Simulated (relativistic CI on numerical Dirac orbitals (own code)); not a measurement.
# Level scheme of Pa⁵³⁺

Computed by Dirac-Coulomb-Breit CI, separate exchange-only KLI orbitals for each configuration, QED by a radiative potential, unscaled Slater integrals (own radial code, finite nucleus).

CI space (outside the closed core [Ar] 3d10): 4s2 4p6 4d2, 4s2 4p6 4d 4f, 4s2 4p5 4d3, 4s2 4p5 4d2 4f, 4s 4p6 4d3, 4s 4p6 4d2 4f, 4s2 4p6 4f 5s, 4s2 4p6 4d 5s, 4s2 4p6 4d 5p, 4s2 4p6 4f2, 4s2 4p5 4f3, 4s 4p6 4f3, 4s2 4p6 4f 5p, 4s2 4p5 4f2 5p, 4s 4p6 4f2 5p. Double excitations out of closed p, d and f shells are left out; levels of such configurations are missing from the list, as are those of other unlisted configurations, and high levels can miss mixing partners.

The lowest level is 4s2 4p6 4d2 3F_2, with 71 % of that term; Hund's rules for 4s2 4p6 4d2 give 3F with J = 2, in agreement.

| No. | Configuration | Term | J | E (eV) | % | Lifetime (s) |
| --- | --- | --- | --- | --- | --- | --- |
| 1 | 4s2 4p6 4d2 | 3F | 2 | 0.000 | 71 |  |
| 2 | 4s2 4p6 4d2 | 3P | 0 | 12.438 | 67 | 1.14e-01 |
| 3 | 4s2 4p6 4d2 | 3F | 3 | 54.574 | 99 | 6.44e-07 |
| 4 | 4s2 4p6 4d2 | 3P | 2 | 59.964 | 50 | 1.36e-06 |
| 5 | 4s2 4p6 4d2 | 3P | 1 | 62.023 | 99 | 1.14e-06 |
| 6 | 4s2 4p6 4d2 | 1G | 4 | 62.173 | 73 | 4.26e-04 |
| 7 | 4s2 4p6 4d2 | 3F | 4 | 113.535 | 73 | 4.89e-07 |
| 8 | 4s2 4p6 4d2 | 1D | 2 | 117.901 | 47 | 4.67e-07 |
| 9 | 4s2 4p6 4d2 | 1S | 0 | 131.297 | 67 | 3.32e-07 |
| 10 | 4p5 4d3(2D) | 3D° | 2 | 223.657 | 28 | 7.30e-11 |
| 11 | 4p5 4d3(4F) | 5D° | 1 | 227.038 | 26 | 4.91e-11 |
| 12 | 4p5 4d3(4F) | 5D° | 0 | 228.706 | 47 | 3.67e-09 |
| 13 | 4p5 4d3(2D) | 3F° | 3 | 230.429 | 25 | 1.64e-10 |
| 14 | 4p5 4d3(4F) | 5F° | 3 | 272.197 | 37 | 1.07e-10 |
| 15 | 4p5 4d3(4P) | 5S° | 2 | 275.694 | 28 | 7.66e-11 |
| 16 | 4p5 4d3(4F) | 5G° | 4 | 276.075 | 32 | 1.77e-10 |
| 17 | 4p5 4d3(4F) | 5D° | 2 | 279.010 | 38 | 4.75e-11 |
| 18 | 4p5 4d3(4F) | 5D° | 1 | 279.783 | 40 | 5.70e-11 |
| 19 | 4p5 4d3(2F) | 3G° | 5 | 281.125 | 32 | 8.24e-11 |
| 20 | 4p5 4d3(4P) | 3P° | 0 | 281.431 | 39 | 7.68e-11 |
| 21 | 4p5 4d3(4F) | 3G° | 3 | 281.621 | 44 | 7.06e-11 |
| 22 | 4p5 4d3(2G) | 3F° | 4 | 281.764 | 30 | 1.01e-10 |
| 23 | 4p5 4d3(2G) | 3H° | 6 | 282.082 | 43 | 8.59e-03 |
| 24 | 4p5 4d3(4F) | 3G° | 4 | 286.414 | 33 | 2.04e-10 |
| 25 | 4p5 4d3(4P) | 3D° | 2 | 287.212 | 32 | 1.01e-10 |
| 26 | 4p5 4d3(2P) | 3S° | 1 | 287.344 | 33 | 3.81e-11 |
| 27 | 4p5 4d3(4F) | 3G° | 3 | 288.136 | 26 | 6.64e-11 |
| 28 | 4p5 4d3(2G) | 3G° | 5 | 292.130 | 31 | 2.32e-10 |
| 29 | 4p5 4d3(2H) | 3G° | 3 | 295.435 | 46 | 2.63e-12 |
| 30 | 4p5 4d3(2D) | 3F° | 4 | 296.749 | 38 | 4.89e-10 |
| 31 | 4p5 4d3(2D) | 3P° | 2 | 298.747 | 28 | 9.68e-12 |
| 32 | 4p5 4d3(4F) | 3F° | 2 | 301.802 | 29 | 2.00e-12 |
| 33 | 4p5 4d3(2D) | 3D° | 3 | 305.500 | 44 | 1.14e-10 |
| 34 | 4p5 4d3(4P) | 3D° | 1 | 310.920 | 32 | 8.15e-13 |
| 35 | 4p5 4d3(4P) | 3D° | 1 | 312.273 | 37 | 1.06e-12 |
| 36 | 4s2 4p6 4d 4f | 3H° | 4 | 319.797 | 78 | 3.15e-09 |
| 37 | 4p5 4d3(4P) | 5D° | 4 | 328.011 | 27 | 3.86e-10 |
| 38 | 4p5 4d3(2D) | 3D° | 2 | 330.409 | 25 | 1.43e-10 |
| 39 | 4p5 4d3(4F) | 5G° | 5 | 331.150 | 42 | 1.01e-10 |
| 40 | 4s2 4p6 4d 4f | 3G° | 4 | 331.849 | 26 | 4.80e-10 |
| 41 | 4s2 4p6 4d 4f | 3F° | 3 | 333.047 | 18 | 5.20e-11 |
| 42 | 4p5 4d3(4F) | 5G° | 6 | 334.378 | 50 | 7.01e-07 |
| 43 | 4p5 4d3(4F) | 3D° | 2 | 335.039 | 33 | 1.15e-11 |
| 44 | 4p5 4d3(2F) | 3G° | 5 | 336.999 | 37 | 1.24e-10 |
| 45 | 4s2 4p6 4d 4f | 3F° | 2 | 337.070 | 34 | 4.48e-13 |

Energies count from the lowest computed level; ° marks odd parity; lifetimes are radiative, by E1, M1, E2, M2, E3 decay to levels of this space only. Percentages are summed over parent terms; the parents shown are those of the largest component, closed shells are left out there.

The mean weight of the leading LS term, summed over parents, in these 45 levels is 43 %, and that of the leading jj configuration (from the same eigenvectors) 91 %, so jj coupling describes them better and the LS labels are nominal.

At this charge energies of transitions that change n are usually good to better than 1 %, and those within a shell (Δn = 0) to a few per cent.

LS names give the leading component of a level, which can be under half, so a name can repeat, a term be missing and a line seem to break the LS rules.

Timing: the run behind this took 1.4 s (wall time) on one thread of Arm Neoverse V1. The host was shared with other jobs, which can slow a run.
